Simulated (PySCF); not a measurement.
Choosing a molecule for a target property.

Species are written as SMILES; each is one conformer at its optimised geometry, gas phase, non-relativistic unless stated. Electronic properties by PySCF.

Dipoles, sizes and rotational constants follow the conformer. The torsions of the flexible species, by atom-mapped SMILES:
- `[CH:1]#[C:2]/[CH:3]=[N:4]\[SiH2:5][CH3:6]`: C3–N4–Si5–C6 118°
- `[CH3:1][CH2:2][c:3]1[n:4][cH:5][n:6][c:7]([CH3:8])[n:9]1`: C1–C2–C3–N4 89°
- `[CH3:1][CH2:2][C@H:3]1[CH2:4][SiH2:5]1`: C1–C2–C3–C4 77°
- `[CH3:1][O:2][SiH2:3][PH2:4]`: C1–O2–Si3–P4 44°, H–P4–Si3–O2 180°, H–P4–Si3–O2 87°
- `[CH2:1]=[CH:2][CH2:3][CH:4]([F:5])[F:6]`: C1–C2–C3–C4 -121°, C2–C3–C4–F5 -67°
- `[CH2:1]=[C:2]1[CH:3]=[C:4]([SiH:5]([Cl:6])[Cl:7])[C:8]1=[CH2:9]`: C3–C4–Si5–Cl6 121°
- `[CH:1]#[C:2][SiH2:3]/[CH:4]=[N:5]\[CH3:6]`: C2–Si3–C4–N5 -55°

**Question.** Wanted: lowest triplet excitation (Tamm–Dancoff) between 3.5 eV and 4.6 eV (TDA PBE0/def2-SVPD) and lowest singlet excitation below 5.7 eV (TDDFT PBE0/def2-SVPD), at GFN2-xTB geometries. Which candidate meets both?
A. `CC[C@H]1C[SiH2]1`
B. `CCC1=NC=NC(C)=N1`
C. `FC(CC=C)F`
D. `C#C[C@H]1NC[SiH2]1`
E. `C1(C=C([SiH](Cl)Cl)C1=C)=C`
F. `C#C/C=N\[SiH2]C`
G. `O([SiH2]P)C`

**Answer.** B. Computed values:
```
                   species  lowest triplet excitation (Tamm–Dancoff)  lowest singlet excitation
C1(C=C([SiH](Cl)Cl)C1=C)=C                                   2.86 eV                    4.51 eV
           C#C/C=N\[SiH2]C                                   3.00 eV                    3.60 eV
          CCC1=NC=NC(C)=N1                                   4.08 eV                    4.62 eV
                 FC(CC=C)F                                   4.46 eV                    7.52 eV
          CC[C@H]1C[SiH2]1                                   4.67 eV                    6.10 eV
        C#C[C@H]1NC[SiH2]1                                   5.06 eV                    5.28 eV
               O([SiH2]P)C                                   5.46 eV                    6.27 eV
```

**Question.** Wanted: HOMO energy above -7 eV (PBE0/def2-SVPD) and HOMO–LUMO gap below 7 eV (PBE0/def2-SVPD), at GFN2-xTB geometries. Which candidate meets both?
A. `CO[SiH2]P`
B. `CCc1ncnc(C)n1`
C. `C(=C)CC(F)F`
D. `C#C[C@H]1NC[SiH2]1`
E. `C#C/C=N\[SiH2]C`

**Answer.** D. Computed values:
```
           species  HOMO energy  HOMO–LUMO gap
       C(=C)CC(F)F     -8.00 eV        7.86 eV
     CCc1ncnc(C)n1     -7.63 eV        6.38 eV
         CO[SiH2]P     -7.38 eV        7.47 eV
   C#C/C=N\[SiH2]C     -7.25 eV        5.46 eV
C#C[C@H]1NC[SiH2]1     -6.70 eV        6.50 eV
```

**Question.** Wanted: electronic spatial extent ⟨r²⟩ about the centre of nuclear charge between 650 bohr² and 800 bohr² (PBE0/def2-SVPD) and static isotropic polarisability below 78 au (PBE0/def2-SVPD), at GFN2-xTB geometries. Which candidate meets both?
A. `[SiH2](P)OC`
B. `C=C1C=C([SiH](Cl)Cl)C1=C`
C. `CCc1ncnc(C)n1`
D. `CC[C@H]1C[SiH2]1`
E. `C#C[C@H]1NC[SiH2]1`
F. `C#C/C=N\[SiH2]C`

**Answer.** D. Computed values:
```
                 species  electronic spatial extent ⟨r²⟩ about the centre of nuclear charge  static isotropic polarisability
             [SiH2](P)OC                                                          615 bohr²                          70.4 au
        CC[C@H]1C[SiH2]1                                                          688 bohr²                          77.1 au
      C#C[C@H]1NC[SiH2]1                                                          744 bohr²                          79.6 au
         C#C/C=N\[SiH2]C                                                          908 bohr²                          82.9 au
           CCc1ncnc(C)n1                                                         1247 bohr²                          88.5 au
C=C1C=C([SiH](Cl)Cl)C1=C                                                         2218 bohr²                         126.9 au
```

**Question.** Wanted: smallest rotational constant above 2 GHz (GFN2-xTB) and dipole moment below 1 D (PBE0/def2-SVPD), at GFN2-xTB geometries. Which candidate meets both?
A. `C#C/C=N\[SiH2]C`
B. `CC[C@H]1C[SiH2]1`
C. `C=C1C=C([SiH](Cl)Cl)C1=C`
D. `C#C[SiH2]/C=N\C`
E. `CCC1=NC=NC(C)=N1`
F. `CO[SiH2]P`

**Answer.** F. Computed values:
| species | smallest rotational constant | dipole moment |
| --- | --- | --- |
| C=C1C=C([SiH](Cl)Cl)C1=C | 0.483 GHz | 1.74 D |
| CCC1=NC=NC(C)=N1 | 0.980 GHz | 0.80 D |
| C#C/C=N\[SiH2]C | 1.375 GHz | 1.58 D |
| C#C[SiH2]/C=N\C | 1.487 GHz | 1.26 D |
| CC[C@H]1C[SiH2]1 | 1.951 GHz | 0.14 D |
| CO[SiH2]P | 2.069 GHz | 0.39 D |

Run times: 8 timed runs behind this (TDDFT PBE0/def2-SVPD; inputs of 11 to 18 atoms) needed 21 to 80 s of wall time each (median 36 s), on one thread of various AMD EPYC, Arm Neoverse and Intel Xeon processors (where recorded). Some hosts were shared with other jobs.
